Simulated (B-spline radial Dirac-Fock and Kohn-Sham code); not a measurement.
**Scattering functions of At⁶⁹⁺**

System: At⁶⁹⁺, configuration 1s2 2s2 2p6 3s2 3p4.

Level of theory: configuration-average Dirac-Fock orbitals; a radial B-spline solver. f₀ is the Fourier transform of the spherical electron density, S the Waller-Hartree incoherent function, and s = sin θ/λ.

| s (Å⁻¹) | f₀ | S |
| --- | --- | --- |
| 0 | 16.000 | 0.000 |
| 0.05 | 15.996 | 0.004 |
| 0.1 | 15.985 | 0.018 |
| 0.15 | 15.967 | 0.039 |
| 0.2 | 15.942 | 0.070 |
| 0.25 | 15.909 | 0.109 |
| 0.3 | 15.869 | 0.156 |
| 0.35 | 15.822 | 0.212 |
| 0.4 | 15.769 | 0.275 |
| 0.45 | 15.708 | 0.346 |
| 0.5 | 15.641 | 0.425 |
| 0.6 | 15.487 | 0.604 |
| 0.7 | 15.309 | 0.809 |
| 0.8 | 15.108 | 1.038 |
| 0.9 | 14.886 | 1.287 |
| 1 | 14.645 | 1.554 |
| 1.1 | 14.386 | 1.835 |
| 1.2 | 14.112 | 2.128 |
| 1.4 | 13.527 | 2.735 |
| 1.6 | 12.908 | 3.354 |
| 1.8 | 12.271 | 3.967 |
| 2 | 11.631 | 4.560 |
| 2.5 | 10.104 | 5.901 |
| 3 | 8.785 | 7.014 |
| 3.5 | 7.725 | 7.925 |
| 4 | 6.906 | 8.687 |
| 5 | 5.757 | 9.924 |
| 6 | 4.909 | 10.936 |

f₀ starts at the number of electrons, 16, and has fallen to half at s ≈ 3.37 Å⁻¹. The sum of ⟨r²⟩ over the electrons is 0.1987 bohr².

Values without a named source are computed, but for edge energies of neutral atoms, which are taken from tables.
